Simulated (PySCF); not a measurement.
Mean polarisability (bohr³) of eight silicon and germanium compounds: PBE beside PBE0, computed with PySCF for isolated molecules in the bases named; differences from unrounded values. The eight are the first of their class met in an unordered collection, after screening for sound electronic states; none was chosen by its value. Each molecule has one DFT geometry for both levels.

```csv
molecule,basis,PBE0
"C₂H₅ClF₂Si, SMILES CC(F)(F)[SiH2]Cl",def2-TZVP,62.1
"C3H4F2Si, SMILES C(C(F)([SiH3])F)#C",def2-TZVP,61.1
"Cl2H5NSi2, SMILES N[SiH2][SiH](Cl)Cl",def2-TZVP,84.7
"Si(AsH2)(F)(OH)2 (AsFH₄O₂Si), SMILES O[Si](O)(F)[AsH2]",def2-TZVP,60.8
"C4H5FSi, SMILES C(/[SiH3])=C(/F)C#C",def2-TZVP,78.2
"C3H7NSi, SMILES [SiH3]N1C=CC1",def2-TZVP,68.5
"C3H7ClOSi, SMILES C=C(Cl)[Si@@H](C)O",def2-TZVP,76.1
"CH5ClFNSi2, SMILES F[Si@@H]1CN[Si@H]1Cl",def2-TZVP,79.6
```

### Question
Estimate the PBE values and say how PBE differs from PBE0 over the set. (The exact figures need the calculation; the answer reports its results.)

### Answer

```csv
molecule,PBE,difference
"C₂H₅ClF₂Si, SMILES CC(F)(F)[SiH2]Cl",64.6,2.6
"C3H4F2Si, SMILES C(C(F)([SiH3])F)#C",63.7,2.6
"Cl2H5NSi2, SMILES N[SiH2][SiH](Cl)Cl",88.1,3.5
"Si(AsH2)(F)(OH)2 (AsFH₄O₂Si), SMILES O[Si](O)(F)[AsH2]",63.3,2.5
"C4H5FSi, SMILES C(/[SiH3])=C(/F)C#C",81.1,2.9
"C3H7NSi, SMILES [SiH3]N1C=CC1",70.9,2.4
"C3H7ClOSi, SMILES C=C(Cl)[Si@@H](C)O",78.9,2.8
"CH5ClFNSi2, SMILES F[Si@@H]1CN[Si@H]1Cl",82.9,3.3
```
PBE lies below PBE0 in 0 and above it in 8 of the eight; the mean signed difference is 2.8 and the largest 3.5 bohr³.
